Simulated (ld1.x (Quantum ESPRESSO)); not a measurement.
# Cl: TM pseudisation with PBE, scalar-relativistic reference atom.

ld1.x (Quantum ESPRESSO) 7.5 was run on this input:

```
&input
   title='Cl', zed=17., rel=1, dft='PBE', iswitch=3,
   config='[Ne] 3s2 3p5 3d-2',
   nld=3, rlderiv=0.85, eminld=-21.0, emaxld=5.0, deld=0.1
 /
 &inputp
   pseudotype=2, tm=.true., lloc=2,
   nlcc=.false.,
   file_pseudopw='Cl.UPF', file_wfcaegen='ae.wfc', file_wfcncgen='nc.wfc', file_beta='beta', file_chi='chi'
 /
3
2S  1  0   2.00   0.00  0.50  0.50  0.0
2P  2  1   6.00   0.00  0.70  0.70  0.0
3D  3  2  -2.00   0.05  0.75  0.75  0.0
 &test
   configts(1)='2s2 2p6 3s2 3p5'
 /
```

Command:

```bash
ld1.x < Cl.in > Cl.out
```

Output (shortened: banner, matrices, multipoles, cross overlaps and the repeated all-electron block are left out):

```
Program LD1 v.7.5
     --------------------------- All-electron run ----------------------------

     Cl
     scalar relativistic calculation

     atomic number is 17.00
     dft =PBE   lsd =0 sic =0 latt =0  beta=0.20 tr2=1.0E-14
     Exchange-correlation= PBE
                           (   1   4   3   4   0   0   0)
     mesh =1157 r(mesh) = 101.16842 a.u. xmin = -7.00 dx = 0.01250
     1 Ry =  13.60569312 eV, c = 137.03599908

     n l     nl                  e(Ry)          e(Ha)          e(eV)
     1 0     1S 1( 2.00)      -202.2174      -101.1087     -2751.3077
     2 0     2S 1( 2.00)       -18.5729        -9.2865      -252.6974
     2 1     2P 1( 6.00)       -14.0845        -7.0423      -191.6299
     3 0     3S 1( 2.00)        -1.5208        -0.7604       -20.6920
     3 1     3P 1( 5.00)        -0.6317        -0.3159        -8.5952

     final scf error:  8.4E-15 reached in  29 iterations

     Etot =    -922.868208 Ry,    -461.434104 Ha,  -12556.261628 eV

     Ekin =     927.016870 Ry,     463.508435 Ha,   12612.707055 eV
     Encl =   -2200.751035 Ry,   -1100.375518 Ha,  -29942.743228 eV
     Eh   =     407.011500 Ry,     203.505750 Ha,    5537.673572 eV
     Exc  =     -56.145543 Ry,     -28.072771 Ha,    -763.899028 eV

     normalization and overlap integrals

     s(1S/1S) =  1.000000  <r> =   0.0910  <r2> =    0.0111  r(max) =   0.0596
     s(2S/2S) =  1.000000  <r> =   0.4442  <r2> =    0.2345  r(max) =   0.3603
     s(2P/2P) =  1.000000  <r> =   0.4069  <r2> =    0.2064  r(max) =   0.3025
     s(3S/3S) =  1.000000  <r> =   1.5356  <r2> =    2.7455  r(max) =   1.2895
     s(3P/3P) =  1.000000  <r> =   1.8437  <r2> =    4.1034  r(max) =   1.4252

     ------------------------ End of All-electron run ------------------------

     --------------------- Generating NC pseudopotential ---------------------

      Generating local pot.: lloc=2, matching radius rcloc =   0.7500

      Wfc   2S  rcut= 0.505  Using Troullier-Martins method

      Wfc   2P  rcut= 0.699  Using Troullier-Martins method

     ------------------- End of pseudopotential generation -------------------

     Computing logarithmic derivative in   0.84837
     Computing logarithmic derivative in   0.84837
     Computing the partial wave expansion
     R is outside the sphere for l=    0 j= 0.00
     R is outside the sphere for l=    1 j= 0.00
       no projector for channel:   2

     ---------------------- Testing the pseudopotential ----------------------

     Cl
     scalar relativistic calculation

     atomic number is 17.00   valence charge is 15.00
     dft =PBE   lsd =0 sic =0 latt =0  beta=0.20 tr2=1.0E-14
     mesh =1157 r(mesh) = 101.16842 xmin = -7.00 dx = 0.01250

     n l     nl             e AE (Ry)        e PS (Ry)    De AE-PS (Ry)
     1 0     2S   1( 2.00)      -18.57292      -18.57363        0.00071
     2 1     2P   1( 6.00)      -14.08454      -14.08462        0.00008
     2 0     3S   1( 2.00)       -1.52083       -1.54589        0.02506  !
     3 1     3P   1( 5.00)       -0.63174       -0.61436       -0.01738  !

     eps = 4.5E-15  iter = 24

     Etot =    -922.868208 Ry,    -461.434104 Ha,  -12556.261628 eV
     Etotps =  -358.689059 Ry,    -179.344529 Ha,   -4880.213262 eV

     Ekin =     253.943605 Ry,     126.971802 Ha,    3455.078760 eV
     Encl =    -763.935638 Ry,    -381.967819 Ha,  -10393.873863 eV
     Ehrt =     240.597344 Ry,     120.298672 Ha,    3273.493625 eV
     Ecxc =     -32.577650 Ry,     -16.288825 Ha,    -443.241515 eV
     Epseu=     -56.716719 Ry,     -28.358359 Ha,    -771.670270 eV

     ---------------------- End of pseudopotential test ----------------------
```

Generation and configuration tests took about 0.94 s on one core of a shared server CPU.

Transferability test of the new file with ld1.x, input:

```
&input
   title='Cl', zed=17., rel=1, dft='PBE', iswitch=2,
   config='[Ne] 3s2 3p5 3d-2'
 /
 &test
   file_pseudo='Cl.UPF', nconf=8,
   configts(1)='2s2 2p6 3s2 3p5',
   configts(2)='2s2 2p6 3s2 3p4',
   configts(3)='2s2 2p6 3s2 3p3',
   configts(4)='2s2 2p6 3s2 3p2',
   configts(5)='2s2 2p6 3s2 3p1',
   configts(6)='2s2 2p6 3s1 3p5',
   configts(7)='2s2 2p6 3s2 3p4.5',
   configts(8)='2s2 2p5 3s2 3p5'
 /
```

```bash
ld1.x < Cl.test.in > Cl.test.out
```

Pseudopotential blocks of its output, shortened (energy terms left out):

```
     ---------------------- Testing the pseudopotential ----------------------

     n l     nl             e AE (Ry)        e PS (Ry)    De AE-PS (Ry)
     1 0     2S   1( 2.00)      -18.57292      -18.57363        0.00071
     2 1     2P   1( 6.00)      -14.08454      -14.08462        0.00008
     2 0     3S   1( 2.00)       -1.52083       -1.54589        0.02506  !
     3 1     3P   1( 5.00)       -0.63174       -0.61436       -0.01738  !

     eps = 4.7E-15  iter = 24

     Etot =    -922.868208 Ry,    -461.434104 Ha,  -12556.261628 eV
     Etotps =  -358.689059 Ry,    -179.344529 Ha,   -4880.213263 eV

     ---------------------- End of pseudopotential test ----------------------

          ---------------------- Testing the pseudopotential ----------------------

     n l     nl             e AE (Ry)        e PS (Ry)    De AE-PS (Ry)
     1 0     2S   1( 2.00)      -19.51567      -19.50247       -0.01320  !
     2 1     2P   1( 6.00)      -15.02953      -15.01412       -0.01540  !
     2 0     3S   1( 2.00)       -2.35887       -2.37842        0.01955  !
     3 1     3P   1( 4.00)       -1.42777       -1.40076       -0.02701  !

     eps = 7.5E-15  iter = 23

     Etot =    -921.848393 Ry,    -460.924196 Ha,  -12542.386341 eV
     Etotps =  -357.691342 Ry,    -178.845671 Ha,   -4866.638630 eV
     dEtot_ae =       1.019815 Ry
     dEtot_ps =       0.997717 Ry,   Delta E=       0.022098 Ry

     ---------------------- End of pseudopotential test ----------------------

          ---------------------- Testing the pseudopotential ----------------------

     n l     nl             e AE (Ry)        e PS (Ry)    De AE-PS (Ry)
     1 0     2S   1( 2.00)      -20.62267      -20.59385       -0.02882  !
     2 1     2P   1( 6.00)      -16.14073      -16.10697       -0.03377  !
     2 0     3S   1( 2.00)       -3.30131       -3.31646        0.01515  !
     3 1     3P   1( 3.00)       -2.32879       -2.29159       -0.03720  !

     eps = 3.0E-15  iter = 21

     Etot =    -919.978069 Ry,    -459.989035 Ha,  -12516.939290 eV
     Etotps =  -355.852894 Ry,    -177.926447 Ha,   -4841.625271 eV
     dEtot_ae =       2.890138 Ry
     dEtot_ps =       2.836165 Ry,   Delta E=       0.053973 Ry

     ---------------------- End of pseudopotential test ----------------------

          ---------------------- Testing the pseudopotential ----------------------

     n l     nl             e AE (Ry)        e PS (Ry)    De AE-PS (Ry)
     1 0     2S   1( 2.00)      -21.87408      -21.82703       -0.04705  !
     2 1     2P   1( 6.00)      -17.39861      -17.34255       -0.05606  !
     2 0     3S   1( 2.00)       -4.32741       -4.33849        0.01108  !
     3 1     3P   1( 2.00)       -3.31582       -3.26708       -0.04873  !

     eps = 2.9E-15  iter = 19

     Etot =    -917.162526 Ry,    -458.581263 Ha,  -12478.631870 eV
     Etotps =  -353.079967 Ry,    -176.539984 Ha,   -4803.897679 eV
     dEtot_ae =       5.705682 Ry
     dEtot_ps =       5.609092 Ry,   Delta E=       0.096590 Ry

     ---------------------- End of pseudopotential test ----------------------

          ---------------------- Testing the pseudopotential ----------------------

     n l     nl             e AE (Ry)        e PS (Ry)    De AE-PS (Ry)
     1 0     2S   1( 2.00)      -23.25777      -23.18902       -0.06874  !
     2 1     2P   1( 6.00)      -18.79131      -18.70800       -0.08331  !
     2 0     3S   1( 2.00)       -5.42254       -5.42930        0.00676  !
     3 1     3P   1( 1.00)       -4.37518       -4.31274       -0.06245  !

     eps = 9.6E-15  iter = 18

     Etot =    -913.322754 Ry,    -456.661377 Ha,  -12426.389116 eV
     Etotps =  -349.295310 Ry,    -174.647655 Ha,   -4752.404794 eV
     dEtot_ae =       9.545454 Ry
     dEtot_ps =       9.393749 Ry,   Delta E=       0.151704 Ry

     ---------------------- End of pseudopotential test ----------------------

          ---------------------- Testing the pseudopotential ----------------------

     n l     nl             e AE (Ry)        e PS (Ry)    De AE-PS (Ry)
     1 0     2S   1( 2.00)      -19.61235      -19.62755        0.01519  !
     2 1     2P   1( 6.00)      -15.12477      -15.14145        0.01668  !
     2 0     3S   1( 1.00)       -2.40591       -2.43280        0.02688  !
     3 1     3P   1( 5.00)       -1.46886       -1.44671       -0.02215  !

     eps = 3.1E-15  iter = 21

     Etot =    -920.914288 Ry,    -460.457144 Ha,  -12529.677196 eV
     Etotps =  -356.709419 Ry,    -178.354710 Ha,   -4853.278893 eV
     dEtot_ae =       1.953920 Ry
     dEtot_ps =       1.979640 Ry,   Delta E=      -0.025720 Ry

     ---------------------- End of pseudopotential test ----------------------

          ---------------------- Testing the pseudopotential ----------------------

     n l     nl             e AE (Ry)        e PS (Ry)    De AE-PS (Ry)
     1 0     2S   1( 2.00)      -19.02197      -19.01587       -0.00610  !
     2 1     2P   1( 6.00)      -14.53448      -14.52710       -0.00738  !
     2 0     3S   1( 2.00)       -1.92498       -1.94708        0.02210  !
     3 1     3P   1( 4.50)       -1.01498       -0.99280       -0.02218  !

     eps = 8.2E-15  iter = 23

     Etot =    -922.457888 Ry,    -461.228944 Ha,  -12550.678939 eV
     Etotps =  -358.288593 Ry,    -179.144297 Ha,   -4874.764649 eV
     dEtot_ae =       0.410320 Ry
     dEtot_ps =       0.400466 Ry,   Delta E=       0.009854 Ry

     ---------------------- End of pseudopotential test ----------------------

          ---------------------- Testing the pseudopotential ----------------------

     n l     nl             e AE (Ry)        e PS (Ry)    De AE-PS (Ry)
     1 0     2S   1( 2.00)      -21.19364      -21.19836        0.00473
     2 1     2P   1( 5.00)      -16.86825      -16.80222       -0.06602  !
     2 0     3S   1( 2.00)       -2.58673       -2.62999        0.04326  !
     3 1     3P   1( 5.00)       -1.60736       -1.57263       -0.03474  !

     eps = 9.4E-15  iter = 20

     Etot =    -907.421621 Ry,    -453.710811 Ha,  -12346.100109 eV
     Etotps =  -343.269984 Ry,    -171.634992 Ha,   -4670.426066 eV
     dEtot_ae =      15.446587 Ry
     dEtot_ps =      15.419075 Ry,   Delta E=       0.027512 Ry

     ---------------------- End of pseudopotential test ----------------------
```
